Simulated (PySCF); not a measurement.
H3AlAsFO, singlet, at the geometry of the source list.

Here is a job for PySCF.
```python
from pyscf import gto, scf, dft, solvent

mol = gto.M(
    atom='''
Al    0.379500    0.421900    0.061200
As   -1.430400   -1.131600    0.136900
H    -1.238700   -1.322700   -1.349600
H    -2.370500    0.011300   -0.170800
F     0.250500    1.812900   -0.849400
O     1.780800    0.133100    0.874900
H     2.628700    0.075100    1.296700
''',
    basis='6-31g',
    charge=0,
    spin=0,
    verbose=4,
)

mf = dft.RKS(mol)
mf.xc = 'pbe0'
mf.kernel()
mf.analyze()
```

### Question
What HOMO energy does PySCF with PBE0/6-31G give?

### Answer
-7.71 eV

### Question
Estimate the total energy that PBE0/6-31G returns for this input.

### Answer
-2654.2909 Eh

### Question
What HOMO-LUMO gap does PBE0/6-31G give?

### Answer
7.09 eV

### Question
What nuclear repulsion energy does PBE0/6-31G give?

### Answer
308.9350 Eh

### Question
Predict the number of basis functions from PBE0/6-31G.

### Answer
64
